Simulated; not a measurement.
Species: the mercury ion Hg3+. Configuration: [Kr] 4d10 4f14 5s1.75 5p6 5d9 6s0.25 (fractional occupations, a model configuration).

Calculated with a radial shooting solver on a logarithmic mesh with Libxc functionals: scalar-relativistic Kohn-Sham, PBE, spin-polarised, spherical densities, finite nucleus; open shells are filled with parallel spins first (spin-orbit coupling, left out, can overturn this in heavy ions); Fermi nuclear charge, rms radius 5.4648 fm.

Energy parts (eV):
| part | energy |
|---|---|
| total | -533737.77 |
| kinetic | 598782.00 |
| electron-nucleus | -1326578.22 |
| Hartree | 204101.78 |
| exchange-correlation | -10043.32 |

Orbitals (lengths in bohr, moments of r in powers of bohr; r(max) is where P^2 peaks):
1s up: occ. 1; eigenvalue (eV) -83172.89; r(max) 0.01023
1s down: occ. 1; eigenvalue (eV) -83172.83; r(max) 0.01023
2s up: occ. 1; eigenvalue (eV) -14772.41; r(max) 0.05915
2s down: occ. 1; eigenvalue (eV) -14772.28; r(max) 0.05915
2p up: occ. 3; eigenvalue (eV) -12748.23; r(max) 0.04906
2p down: occ. 3; eigenvalue (eV) -12748.12; r(max) 0.04906
3s up: occ. 1; eigenvalue (eV) -3533.637; r(max) 0.1668
3s down: occ. 1; eigenvalue (eV) -3533.566; r(max) 0.1668
3p up: occ. 3; eigenvalue (eV) -2948.469; r(max) 0.1664
3p down: occ. 3; eigenvalue (eV) -2948.393; r(max) 0.1664
3d up: occ. 5; eigenvalue (eV) -2331.593; r(max) 0.1355
3d down: occ. 5; eigenvalue (eV) -2331.491; r(max) 0.1355
4s up: occ. 1; eigenvalue (eV) -805.5833; r(max) 0.3757
4s down: occ. 1; eigenvalue (eV) -805.4332; r(max) 0.3757
4p up: occ. 3; eigenvalue (eV) -613.6340; r(max) 0.3958
4p down: occ. 3; eigenvalue (eV) -613.4833; r(max) 0.3958
4d up: occ. 5; eigenvalue (eV) -385.5226; r(max) 0.4027
4d down: occ. 5; eigenvalue (eV) -385.3420; r(max) 0.4028
5s up: occ. 1; eigenvalue (eV) -154.4720; r(max) 0.8270
5s down: occ. 0.75; eigenvalue (eV) -153.6098; r(max) 0.8264
4f up: occ. 7; eigenvalue (eV) -132.6290; r(max) 0.3665
4f down: occ. 7; eigenvalue (eV) -132.3876; r(max) 0.3665
5p up: occ. 3; eigenvalue (eV) -102.5385; r(max) 0.9261
5p down: occ. 3; eigenvalue (eV) -101.5888; r(max) 0.9254
5d up: occ. 5; eigenvalue (eV) -44.0569; r(max) 1.141
5d down: occ. 4; eigenvalue (eV) -43.0864; r(max) 1.140
6s up: occ. 0.25; eigenvalue (eV) -34.9572; r(max) 1.984
6s down: occ. 0; eigenvalue (eV) -34.2600; r(max) 1.992
6p up: occ. 0; eigenvalue (eV) -24.6935; r(max) 2.427
6p down: occ. 0; eigenvalue (eV) -24.1343; r(max) 2.444

The highest occupied level is 6s up at -34.957 eV. Spin moment in Bohr magnetons: 1.5.

Cost: the calculation behind this needed 0.36 s (wall time) on one thread (processor not recorded).
